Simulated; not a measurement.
Program: an electronic-structure code. Geometries: PBE0-D4/def2-TZVP. ΔE: electronic, gas phase. CCSD(T)/CBS adds triple-zeta CCSD(T) − MP2 to the extrapolated MP2 energy (def2 sets, frozen cores). DFT in def2-TZVPP. B3LYP here is the variant with VWN-RPA as its local correlation; programs differ in this. For Ga outer-core shells are correlated without core-valence functions, which leaves a few kJ/mol of doubt a bond. Scalar relativity is left out up to krypton. One conformer a species, not always the lowest.

Reaction (redistribution): `CO[Si](C)(O)Cl` + `[NH2][GaH][SiH3]` → `CO[Si](O)([SiH3])Cl` + `[CH3][GaH][NH2]`

```csv
level,ΔE (kJ/mol),difference from CCSD(T)/CBS
B2PLYP,46.7,1.7
PBE0,47.9,2.9
B3LYP,47.4,2.4
CCSD/def2-TZVPP,47.3,2.3
CCSD(T)/def2-TZVPP,46.4,1.4
HF/def2-QZVPP,50.5,5.5
MP2/def2-QZVPP,44.3,-0.7
HF/CBS(def2),50.5,5.5
MP2/CBS(def2),43.7,-1.3
CCSD/CBS(def2),45.9,0.9
CCSD(T)/CBS,45.0,0
```

Largest T1 diagnostic among the species: 0.015.

In def2-TZVPP, CCSD(T) changes the Hartree–Fock value by −4.3 kJ/mol (the triples alone add −0.9 kJ/mol) and MP2 changes it by −5.6 kJ/mol.

CCSD(T)/CBS has its own doubt, a few kJ/mol and more with outer-core shells, so smaller differences from it don't rank the levels.

Wall times of runs on species here (9 to 13 atoms): PBE0-D4/def2-TZVPP single point (4 runs), 3.4 to 5.5 s each on 2 threads, plus one NVIDIA H100 GPU for 2 of the runs; PBE0-D4/def2-TZVP vibrational analysis (2 runs), 1.8 to 2.1 min each on 2 threads. They ran on AMD EPYC 7R13 or Arm Neoverse V2 (where recorded). Some hosts and some GPUs were shared, and the program was a development build.
